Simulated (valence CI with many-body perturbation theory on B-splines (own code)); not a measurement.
Values are calculated unless marked as measured or tabulated.
Energy levels of Ra56+

Method: configuration interaction combined with many-body perturbation theory (CI+MBPT): four valence electrons over a frozen Dirac-Fock core [Ar] 3d10, a basis of 9 s, 9 p, 8 d, 6 f, 3 g, 1 h functions for each j, with the one-electron correlation potential Σ1, the two-electron term Σ2, the three-electron term Σ3, Breit, model QED; selected CI, second order for the rest, scaled by the run's own slope (own B-spline code, finite nucleus).

The last digits are not significant, and no measured levels were compared; by estimate large intervals hold to a few tenths of a per cent, small ones and those within an open d or f shell to about a per cent.

Levels 1 to 34 of 34, with energies above the lowest level, (4s^2 4p1/2^2) J=0. "Leading %" is the weight of the configuration and term that name the level; weights of strongly mixed levels are sums over their largest components and can fall short, so below about 35 % the name and the second component can differ from the true leading terms, or belong to a minority configuration. In the jj column 3d3/2^4 stands for four electrons in 3d with j = 3/2.

```
No.  Configuration  Term  J  E (Ry)  Leading %    Second component      g                Leading jj
  1        4s2 4p2    3P  0   0.000         68     31 % 4s2 4p2 1S             4s^2 4p1/2^2 (100 %)
  2        4s2 4p2    3P  1  17.551        100                      1.494  4s^2 4p1/2 4p3/2 (100 %)
  3        4s2 4p2    1D  2  17.952         65     35 % 4s2 4p2 3P  1.166  4s^2 4p1/2 4p3/2 (100 %)
  4         4s 4p3   3P°  2  27.448         47     27 % 4s 4p3 5S°  1.527   4s 4p1/2^2 4p3/2 (98 %)
  5         4s 4p3   3D°  1  28.818         32     28 % 4s 4p3 1P°  1.099   4s 4p1/2^2 4p3/2 (94 %)
  6      4s2 4p 4d   3F°  2  32.491         75  20 % 4s2 4p 4d 1D°  0.756   4s^2 4p1/2 4d3/2 (99 %)
  7      4s2 4p 4d   3D°  1  34.283         49  29 % 4s2 4p 4d 1P°  0.845   4s^2 4p1/2 4d3/2 (94 %)
  8        4s2 4p2    3P  2  35.813         64     34 % 4s2 4p2 1D  1.319       4s^2 4p3/2^2 (99 %)
  9        4s2 4p2    1S  0  36.679         68     31 % 4s2 4p2 3P              4s^2 4p3/2^2 (99 %)
 10      4s2 4p 4d   3P°  2  37.122         46  34 % 4s2 4p 4d 3D°  1.290   4s^2 4p1/2 4d5/2 (97 %)
 11      4s2 4p 4d   3F°  3  37.211         50  26 % 4s2 4p 4d 1F°  1.110   4s^2 4p1/2 4d5/2 (98 %)
 12      4s 4p2 4d    3D  1  42.502         45   38 % 4s 4p2 4d 5F  0.451   4s 4p1/2^2 4d3/2 (99 %)
 13      4s 4p2 4d    3D  2  42.868         30   18 % 4s 4p2 4d 5F  1.129   4s 4p1/2^2 4d3/2 (97 %)
 14         4s 4p3   3D°  2  44.618         49     46 % 4s 4p3 5S°  1.548   4s 4p1/2 4p3/2^2 (97 %)
 15         4s 4p3   3D°  3  45.466         97                      1.320   4s 4p1/2 4p3/2^2 (97 %)
 16         4s 4p3   3P°  0  46.004         95   4 % 4s2 4p 4d 3P°          4s 4p1/2 4p3/2^2 (95 %)
 17         4s 4p3   3P°  1  46.727         43     20 % 4s 4p3 3D°  1.297   4s 4p1/2 4p3/2^2 (95 %)
 18         4s 4p3   1D°  2  46.867         70     15 % 4s 4p3 3D°  1.084   4s 4p1/2 4p3/2^2 (92 %)
 19      4s 4p2 4d    3D  3  46.886         35   19 % 4s 4p2 4d 5D  1.344   4s 4p1/2^2 4d5/2 (97 %)
 20         4s 4p3   3S°  1  47.004         35     24 % 4s 4p3 3D°  1.346   4s 4p1/2 4p3/2^2 (98 %)
 21      4s 4p2 4d    3F  2  47.642         27   22 % 4s 4p2 4d 1D  1.031   4s 4p1/2^2 4d5/2 (96 %)
 22      4s2 4p 4d   3D°  2  51.565         49  21 % 4s2 4p 4d 1D°  1.050   4s^2 4p3/2 4d3/2 (91 %)
 23      4s2 4p 4d   3F°  3  51.730         47  36 % 4s2 4p 4d 1F°  1.087   4s^2 4p3/2 4d3/2 (96 %)
 24      4s2 4p 4d   3P°  1  51.745         55  36 % 4s2 4p 4d 3D°  1.105   4s^2 4p3/2 4d3/2 (95 %)
 25      4s2 4p 4d   3P°  0  51.748         95      4 % 4s 4p3 3P°          4s^2 4p3/2 4d3/2 (95 %)
 26      4s2 4p 4f    3G  3  53.269         71   19 % 4s2 4p 4f 1F  0.819   4s^2 4p1/2 4f5/2 (98 %)
 27      4s2 4p 4f    3F  2  53.845         46   30 % 4s2 4p 4f 1D  0.876   4s^2 4p1/2 4f5/2 (97 %)
 28      4s2 4p 4d   3F°  4  54.326         99                      1.243   4s^2 4p3/2 4d5/2 (99 %)
 29      4s2 4p 4f    3D  3  54.747         51   30 % 4s2 4p 4f 3F  1.196   4s^2 4p1/2 4f7/2 (97 %)
 30      4s2 4p 4f    3G  4  54.769         43   30 % 4s2 4p 4f 1G  1.080   4s^2 4p1/2 4f7/2 (98 %)
 31      4s2 4p 4d   3P°  2  54.810         44  41 % 4s2 4p 4d 1D°  1.236   4s^2 4p3/2 4d5/2 (97 %)
 32      4s2 4p 4d   3D°  3  55.976         61  36 % 4s2 4p 4d 1F°  1.203   4s^2 4p3/2 4d5/2 (96 %)
 33      4s2 4p 4d   1P°  1  56.283         63  24 % 4s2 4p 4d 3P°  1.070   4s^2 4p3/2 4d5/2 (97 %)
 34            4p4    3P  2  56.696         59         28 % 4p4 1D  1.303    4p1/2^2 4p3/2^2 (87 %)
```

The ionisation energy to 4s2 4p 2P°_1/2 of the next ion comes out as 3684.5 eV (NIST: 3682 ± 5 eV (theoretical)). All 34 levels together are meant to be complete up to 57.003 Ry.

Cost: the run behind this took 42 s of wall time on one thread of Intel Xeon Platinum 8559C (Emerald Rapids). The host was shared, so the time is rough.
